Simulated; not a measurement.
`[CH3][Ge]([CH3])([Cl])[Cl]` + `C[N]=[W]([OH])(=[N]C)[O]C` → `C[N]=[W](=[N]C)([O]C)[O]C` + `[CH3][GeH]([Cl])[Cl]`  (substitution at a C–Ge bond)

Computed with an electronic-structure code on PBE0-D4/def2-TZVP structures; ΔE is electronic, products minus reactants. CCSD(T)/CBS adds triple-zeta CCSD(T) − MP2 to the extrapolated MP2 energy (def2 sets, frozen cores). DFT in def2-TZVPP. HSE06 is defined as in plane-wave codes. def2 core potentials past Kr. For Ge, W outer-core shells are correlated without core-valence functions, which leaves a few kJ/mol of doubt a bond. Scalar relativity is left out up to krypton. One conformer a species, not always the lowest.

`[CH3][Ge]([CH3])([Cl])[Cl]`:

Cartesian coordinates in Å:
```
C 1.361 -1.021 0.101
Ge 0.199 0.471 -0.303
C -1.632 0.379 0.313
Cl 1.091 2.253 0.523
Cl 0.169 0.731 -2.445
H 1.436 -1.145 1.182
H 0.959 -1.931 -0.345
H 2.352 -0.827 -0.309
H -2.158 1.285 0.015
H -1.650 0.292 1.400
H -2.126 -0.487 -0.131
```

`C[N]=[W]([OH])(=[N]C)[O]C`:

Cartesian coordinates in Å:
```
C 1.487 1.669 1.875
N 1.254 1.015 0.641
W 0.649 -0.074 -0.593
O 2.137 -0.888 -1.486
N -0.307 -1.356 0.122
C -0.924 -2.185 1.093
O -0.461 0.903 -1.771
C -1.788 0.795 -2.207
H 1.078 2.686 1.862
H 1.033 1.130 2.715
H 2.562 1.748 2.071
H 3.012 -0.509 -1.395
H -1.999 -2.271 0.897
H -0.501 -3.195 1.064
H -0.797 -1.791 2.107
H -2.217 -0.180 -1.954
H -2.397 1.579 -1.747
H -1.820 0.923 -3.293
```

`C[N]=[W](=[N]C)([O]C)[O]C`:

Cartesian coordinates in Å:
```
C -0.339 -2.782 -0.590
N -0.565 -1.426 -0.250
W -0.298 0.263 0.141
N 1.381 0.692 -0.131
C 2.738 0.638 -0.535
O -1.396 1.314 -0.988
C -2.309 1.053 -2.017
O -0.693 0.545 1.972
C 0.024 0.991 3.088
H -0.598 -3.444 0.245
H 0.707 -2.968 -0.859
H -0.960 -3.073 -1.445
H 3.021 -0.362 -0.885
H 2.934 1.350 -1.345
H 3.398 0.899 0.300
H -2.635 0.008 -2.010
H -1.853 1.274 -2.988
H -3.184 1.697 -1.892
H -0.599 1.684 3.661
H 0.946 1.503 2.796
H 0.280 0.143 3.733
```

`[CH3][GeH]([Cl])[Cl]`:

```xyz
8

C    -0.231   -1.013   -0.343
Ge    0.306    0.775    0.149
Cl    0.773    0.807    2.246
Cl   -1.353    2.106   -0.160
H    -0.504   -1.036   -1.398
H     0.592   -1.705   -0.161
H    -1.090   -1.305    0.260
H     1.507    1.370   -0.593
```

Is it downhill or uphill in electronic energy at CCSD(T)/CBS, and by how much? (Estimate.)

The calculation gave: Uphill: ΔE = +23.9 kcal/mol.

What do these levels give: PBE0-D4, HSE06-D4, ωB97M-V, CCSD/def2-SVP, SCS-MP2/def2-TZVPP, MP2/CBS(def2)? (Estimate.)

The calculation gave: PBE0-D4 22.7, HSE06-D4 22.6, ωB97M-V 23.2, CCSD/def2-SVP 17.3, SCS-MP2/def2-TZVPP 23.1, MP2/CBS(def2) 25.6 kcal/mol.

Largest T1 diagnostic among the species: 0.018.

In def2-TZVPP, CCSD(T) changes the Hartree–Fock value by +3.4 kcal/mol (the triples alone add +0.1 kcal/mol) and MP2 changes it by +5.2 kcal/mol. At CCSD(T), def2-SVP lies −6.8 kcal/mol from the extrapolated value and def2-TZVPP −0.7 kcal/mol.

Wall times of runs on species here (8 to 21 atoms): CCSD(T)/def2-SVP single point (4 runs), 1.4 to 14 s each on 4 threads, plus one NVIDIA H100 GPU for 2 of the runs; PBE0-D4/def2-TZVPP single point (4 runs), 1.1 to 13 s each on 4 threads, plus one NVIDIA H100 GPU for 2 of the runs; wB97M-V/def2-TZVPP single point (4 runs), 3.4 to 19 s each on 4 threads, plus one NVIDIA H100 GPU for 2 of the runs; PBE0-D4/def2-TZVP relaxation (4 runs), 5.5 s to 2.4 min each on 4 threads, plus one NVIDIA H100 GPU for 2 of the runs; CCSD(T)/def2-TZVPP single point (4 runs), 30 s to 7.2 min each on 4 threads, plus one NVIDIA H100 GPU for 2 of the runs; PBE0-D4/def2-TZVP vibrational analysis (2 runs), 40 s to 4.2 min each on 4 threads. They ran on various AMD EPYC and Arm Neoverse processors. The hosts and some GPUs were shared, and the program was a development build.
